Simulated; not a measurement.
A family of molecules: the atomisation energy (no zero-point term)

Gas-phase molecules, one atom swapped for its congeners: C2H8OSi `CO[SiH2]C`; CH8OSi2 `CO[SiH2][SiH3]`; CH8GeOSi `CO[SiH2][GeH3]`. All are singlets with charge 0.

Shapes, held fixed at every level: PBE0-D4/def2-TZVP. Flexible molecules stand in one conformer, not always the lowest. Programs: an electronic-structure code. Values in eV.

```json
{"level": "HF/def2-SVP", "C2H8OSi": "34.24", "CH8GeOSi": "29.69"}
{"level": "PBE-D4/def2-TZVPP", "C2H8OSi": "45.81", "CH8GeOSi": "40.29"}
{"level": "B3LYP-D4/def2-TZVPP", "C2H8OSi": "45.52", "CH8GeOSi": "40.21"}
{"level": "r2SCAN0-D4/def2-TZVPP", "C2H8OSi": "45.04", "CH8GeOSi": "39.87"}
{"level": "wB97X-V/def2-TZVPP", "C2H8OSi": "45.63", "CH8GeOSi": "40.53"}
{"level": "MP2/def2-SVP", "C2H8OSi": "43.21", "CH8GeOSi": "37.79"}
{"level": "CCSD(T)/def2-TZVPP", "C2H8OSi": "44.50", "CH8GeOSi": "39.53"}
```

Estimate the column for CH8OSi2 from its neighbours.

The mean of the neighbours at CCSD(T)/def2-TZVPP is 42.02 eV, against 40.39 from the run: the member lies nearer Ge. All rows: HF/def2-SVP 30.80; PBE-D4/def2-TZVPP 41.31; B3LYP-D4/def2-TZVPP 41.34; r2SCAN0-D4/def2-TZVPP 40.89; wB97X-V/def2-TZVPP 41.60; MP2/def2-SVP 38.71; CCSD(T)/def2-TZVPP 40.39 eV. At CCSD(T)/def2-TZVPP the atomisation energy falls at every step, from 44.50 to 39.53 eV. Every level shows the same order. Relativity is left out for Ge. Outer-core shells of Ge are correlated in most correlated rows, in sets that cover them unevenly. Spin-orbit coupling, which grows down the group, is left out (summed over each molecule's free atoms 0.04, 0.05, 0.15 eV). Coupled cluster in double- or triple-zeta sets underbinds by a few per cent against its basis-set limit.

Timing: 18 timed runs behind this (inputs of 12 atoms) needed 2 s to 3.8 min of wall time each (median 6 s), on 4 threads of Arm Neoverse V1 or Arm Neoverse V2 (where recorded). Of these: PBE-D4/def2-TZVPP single point (3 runs), 2 to 3 s each; r2SCAN0-D4/def2-TZVPP single point (3 runs), 3.8 to 6 s each; B3LYP-D4/def2-TZVPP single point (3 runs), 3.7 to 6 s each; CCSD(T)/def2-TZVPP single point (3 runs), 87 s to 3.8 min each. This isn't a like-for-like benchmark. Some hosts were shared, so the times are rough. The program was a development build.
